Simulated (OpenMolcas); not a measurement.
Yb V: CASPT2 settings compared

```
Program             : OpenMolcas 26.06
Basis               : ANO-R2 [8s6p4d3f1g]
Scalar Hamiltonian  : X2C, finite nucleus
Active space        : 12 electrons in 7 orbitals (4f)
State averaging     : 2S+1 = 3 even, 21 roots (18 in the spin-orbit step); 2S+1 = 1 even, 9 roots kept (CI in the orbitals of an earlier block)
Spin-orbit coupling : state interaction with AMFI integrals over the reference wave functions, term energies averaged over their components
```

Methods on the same reference wave functions:
A. CASSCF
B. SS-CASPT2, IPEA 0.2 Eh, imaginary shift 0.4 Eh (closed shells correlated: 5s 5p)
C. XMS-CASPT2, IPEA 0.6 Eh, sigma1 regulariser 0.4 Eh (closed shells correlated: 5s 5p)
D. XMS-CASPT2, IPEA 0.4 Eh, imaginary shift 0.5 Eh (closed shells correlated: none)

Energies in cm⁻¹ above 4f¹² ³H₆, the measured ground level; measured values from the list in Tchang-Brillet, Wyart, Meftah and Ait Mammar, Atoms 6, 52 (2018).

| Level | A | B | C | D | Measured |
| --- | --- | --- | --- | --- | --- |
| 4f¹² ³H₆ | 0.0 | 0.0 | 0.0 | 0.0 | 0.0 |
| 4f¹² ³F₄ [55 %] | 6969 | 6220 | 6530 | 6690 |  |
| 4f¹² ³H₅ | 9340 | 9340 | 9340 | 9340 | 9580 |
| 4f¹² ³H₄ [57 %] | 14843 | 14440 | 14580 | 14680 | 14405 |
| 4f¹² ³F₃ | 17945 | 16540 | 17040 | 17460 | 16372 |
| 4f¹² ³F₂ | 22615 | 21210 | 21710 | 22130 | 16877 |

Deviations, from unrounded energies. A percentage is the sum of absolute deviations over the sum of measured energies, with the sign that they share, or ± where signs differ.

| Against measurement | Levels | A | B | C | D |
| --- | --- | --- | --- | --- | --- |
| mean absolute deviation (cm-1) | 4 | 2000 | 1200 | 1500 | 1700 |
| fine structure of the ground term (%) | 2 | ±2.8 | ±1.1 | ±1.7 | ±2.2 |
| other terms of the ground configuration (%) | 2 | +22.0 | +13.6 | +16.5 | +19.1 |

B lies closest to measurement on these levels and A furthest from it. The largest miss of B in the table is 4f¹² ³F₂, by +4300 cm-1. The ranking rests on the paired levels alone, and a cruder setting can come out closer through cancelling errors.

Among B to D the level of the table that moves most is 4f¹² ³F₃, by 920 cm-1 (lowest in B, highest in D).

The mean deviations of B to D differ by less than CASPT2's widest spread within a term (810 cm-1), so their order carries little weight.

The lowest spin-free term lies below A's lowest term by 0.851 hartree in B, 0.849 hartree in C, 0.416 hartree in D.

The pairing of one computed level and its measured partner. Energies are in cm⁻¹, with the miss, computed minus measured, in parentheses; the term weight is the lowest over the columns.

| Level | Measured | A | B | C | D | Term weight % | Paired by | Pair |
| --- | --- | --- | --- | --- | --- | --- | --- | --- |
| 4f¹² ³F₂ | 16877 | 22615 (+5738) | 21210 (+4333) | 21710 (+4833) | 22130 (+5253) | 100 | name (listed term from a fit) | firm |

"Name" means that the configuration has one term of that name, and list and calculation one level of it with that J. This measured value was read from a digital text, not a scan. The spin-orbit step lacks a higher ¹D term of 4f¹², which would mix with 4f¹² ³F₂ and lower it. The pairing is firm, so the calculation misses by this amount.

Term energies are means over components that CASPT2 splits; among the terms shown or strongly mixed into the levels shown the widest spread is 810 cm-1 (4f¹² ³H, C). Some high roots are left out of the spin-orbit mixing, which shifts the levels that they would mix with. Without dynamic correlation the higher terms of the ground configuration tend to stand too high (concerns A). Some firmly paired levels miss their measured energy by over 15 % even with CASPT2 (concerns B, C, D). Measured partners are found by configuration, term and J, whatever the size of the miss. A level has none where the measured list used here lacks it or the names do not pair, as when under 55 % of the level is one term. A level without a partner can miss by more than the paired ones, and the real levels can be mixed otherwise than the computed ones. Only configurations of the active space appear. The table leaves out levels that lie high or whose names do not pair safely across all columns.

The term weight is that of the spin-free term in the level, not the purity of its configuration. A share in square brackets marks a mixed level and gives the weight of the term that names it, the lowest over the columns.

Run times: 4 timed runs behind this took 4 to 8.8 s of wall time each, on one thread (processor not recorded). Launch command: `OMP_NUM_THREADS=1 MOLCAS_MEM=2252 MOLCAS_PROJECT=a pymolcas a.inp > a.log`.
